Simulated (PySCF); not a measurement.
**Electron correlation in Rn²⁺ (radon, charge +2)**

[Xe] 4f14 5d10 6s2 6p3 6d1, high-spin 5D determinant (an excited configuration). All numbers are calculated (PySCF 2.14, scalar relativity through the core potential, in aug-cc-pwCVTZ-PP with ECP60MDF (8s7p6d4f1g, 96 functions)). Frozen: 5s2 5p6 5d10; 6 electrons correlated.

| level | correlation energy (mhartree) |
| --- | --- |
| CCSD | -79.37 |
| (T) | -1.79 |
| CCSD(T) | -81.16 |

Diagnostics: T1 = 0.0047, D1 = 0.0096, largest double amplitude 0.042.

**Question.** Is a single reference adequate?

**Answer.** Yes, within this model without spin-orbit coupling: T1 lies below 0.03 and no double amplitude reaches 0.07.

Spin-orbit coupling is strong in this species, so the high-spin LS determinant is a model state.
